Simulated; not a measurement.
The dubnium ion Db+, 104 electrons, occupied as [Rn] 5f14 6d2 7s2. All-electron calculation, scalar-relativistic Kohn-Sham, PBEsol, spin-polarised, spherical densities, point nucleus; open shells are filled with parallel spins first (spin-orbit coupling, left out, can overturn this in heavy ions). Program: a radial shooting solver on a logarithmic mesh with Libxc functionals.

Unscreened Slater integrals over Kohn-Sham orbitals (hartree). They are taken over the spin-up orbitals. Empty in this configuration: 7p.

integral,value
"F0(6d,6d)",0.39936
"F2(6d,6d)",0.20831
"F4(6d,6d)",0.13715
"F0(6d,7s)",0.34523
"G2(6d,7s)",0.13782
"F0(6d,5f)",0.50736
"F2(6d,5f)",0.14195
"F4(6d,5f)",0.069831
"G1(6d,5f)",0.060657
"G3(6d,5f)",0.048808
"G5(6d,5f)",0.037717
"F0(6d,6p)",0.47536
"F2(6d,6p)",0.21814
"G1(6d,6p)",0.23444
"G3(6d,6p)",0.14613
"F0(6d,7p)",0.26674
"F2(6d,7p)",0.10279
"G1(6d,7p)",0.066450
"G3(6d,7p)",0.048973
"F0(7s,7s)",0.31519
"F0(7s,5f)",0.40044
"G3(7s,5f)",0.019091
"F0(7s,6p)",0.38298
"G1(7s,6p)",0.044457
"F0(7s,7p)",0.25491
"G1(7s,7p)",0.13237
"F0(5f,5f)",1.0085
"F2(5f,5f)",0.50464
"F4(5f,5f)",0.33200
"F6(5f,5f)",0.24487
"F0(5f,6p)",0.74118
"F2(5f,6p)",0.30760
"G2(5f,6p)",0.17516
"G4(5f,6p)",0.13309
"F0(5f,7p)",0.29108
"F2(5f,7p)",0.040508
"G2(5f,7p)",0.010121
"G4(5f,7p)",0.0090040
"F0(6p,6p)",0.63791
"F2(6p,6p)",0.34867
"F0(6p,7p)",0.28252
"F2(6p,7p)",0.064817
"G0(6p,7p)",0.011090
"G2(6p,7p)",0.015336
"F0(7p,7p)",0.22361
"F2(7p,7p)",0.12228

Derived for the open shells (J is the average intra-shell exchange parameter used in DFT+U). 6d: Racah B = F2/49 - 5 F4/441 = 0.002696 hartree, C = 35 F4/441 = 0.01088 hartree, C/B = 4.04, F4/F2 = 0.658, J = (F2 + F4)/14 = 0.02468 hartree.

Run time: the run behind this needed 0.47 s of wall time on one thread of Arm Neoverse V2. The host was shared with other jobs, which can slow a run.
